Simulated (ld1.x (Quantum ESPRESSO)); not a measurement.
**Pseudopotential generation for francium: PAW, PBE, scalar-relativistic.**

* Element: Fr
* Generator: ld1.x (Quantum ESPRESSO) 7.5
* Type: PAW
* Functional: PBE
* Relativity: scalar-relativistic
* Frozen core: [Xe] 4f14 5d10
* Valence charge: 9
* Reference configuration: 6s2 6p6 7s1 7p0
* Partial waves: 6s (bound): rcut 2.25, rcutus 2.35 bohr; 7s (bound): rcut 2.25, rcutus 2.35 bohr; 6p (bound): rcut 3.40, rcutus 4.15 bohr; 7p (bound, empty): rcut 3.40, rcutus 4.15 bohr; 6d channel at 0.45 Ry: rcut 2.65, rcutus 3.25 bohr
* Local potential: all-electron potential smoothed inside 3.05 bohr (lloc = -1)
* Core correction: a·sin(br)/r model core inside 2.05 bohr
* Augmentation charge: BESSEL, radius 2.00 bohr

Poles of the logarithmic derivatives, all-electron (AE) and pseudo (PS). s: poles at 0.7, 4.0 (AE) and 0.7, 3.3 (PS) Ry. p: poles at -0.9, 1.5 (AE) and -0.8, 1.1 (PS) Ry. d: poles at 0.5, 2.9 (AE) and 0.5, 2.7 (PS) Ry. Test radius 4.50 bohr.

- Configuration tests: test run stopped at test 5 of 5 (negative rho), 2 before it not solved; not counted: 6s2 6p6 7s0 7p0 (solver errors, printed error -354 eV); 6s1 6p6 7s1 7p0 (solver errors, printed error -438 eV)
- Lowest eigenvalue of the overlap operator: -0.55 (p channel); it is negative, so in a basis up to 400 Ry S is not positive definite and the file is unfit for use

The ghost test of this file was not conclusive. Its overlap operator is not positive definite in a basis up to 400 Ry (lowest eigenvalue p -0.55), so the file is unfit for use: the generalised eigenproblem breaks down once the basis is large enough, and its test numbers describe a broken file.

Cost: the calculation behind this took 4.4 s of wall time on one thread (processor not recorded).
